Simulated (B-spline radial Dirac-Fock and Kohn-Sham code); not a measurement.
Auger decay of the 3p3/2 hole in Pa³⁺

System: the Pa³⁺ ion, configuration [Rn] 5f2, inside a Watson sphere of charge -3 and radius 2 Å (a model of the Madelung potential; inside it an electron's potential energy is raised by 21.6 eV).

Method: one-electron (LDA, Dirac) transition rates at Dirac-Fock energies. Computed with a radial finite-basis atomic code. Kinetic energies are configuration averages from the vacuum level; the two-hole energies are estimated from single-hole states.

| transition | kinetic energy (eV) | width (meV) | share (%) |
| --- | --- | --- | --- |
| M3-M4N6 | 150.5 | 197 | 1.9 |
| M3-M4N7 | 159.0 | 282 | 2.7 |
| M3-M5N6 | 315.5 | 2660 | 25.4 |
| M3-M5N7 | 327.7 | 3240 | 31.0 |
| M3-M4O3 | 340.4 | 132 | 1.3 |
| M3-M5O1 | 390.3 | 292 | 2.8 |
| M3-M5O2 | 455.6 | 305 | 2.9 |
| M3-M5O3 | 507.7 | 325 | 3.1 |
| M3-M5O4 | 607.2 | 106 | 1.0 |
| M3-M5O5 | 615.4 | 156 | 1.5 |
| M3-M5P1 | 667.3 | 58.5 | 0.6 |
| M3-M5P2 | 689.2 | 53.2 | 0.5 |
| M3-M5P3 | 699.1 | 54.8 | 0.5 |
| M3-N1N3 | 1735.3 | 80.8 | 0.8 |
| M3-N2N3 | 1893.6 | 103 | 1.0 |
| M3-N3N3 | 2111.3 | 130 | 1.2 |
| M3-N3N4 | 2371.8 | 196 | 1.9 |
| M3-N3N5 | 2414.9 | 253 | 2.4 |
| M3-N2N7 | 2546.0 | 66.2 | 0.6 |
| M3-N3N6 | 2755.1 | 191 | 1.8 |
| M3-N3N7 | 2766.1 | 218 | 2.1 |
| M3-N4N7 | 3025.1 | 60.7 | 0.6 |
| M3-N6N7 | 3408.6 | 225 | 2.1 |
| M3-N7N7 | 3419.6 | 89.4 | 0.9 |

Coster-Kronig rates are the weakest part of this model and often come out 1.5 to 2.5 times too large. The listed channels hold 91 % of the non-radiative rate. Summed by principal shells, of 10.5 eV in all: MMN 61.0 %, MNN 17.9 %, MMO 14.5 %, MNO 4.0 %, MMP 2.0 %, MNP 0.4 %.
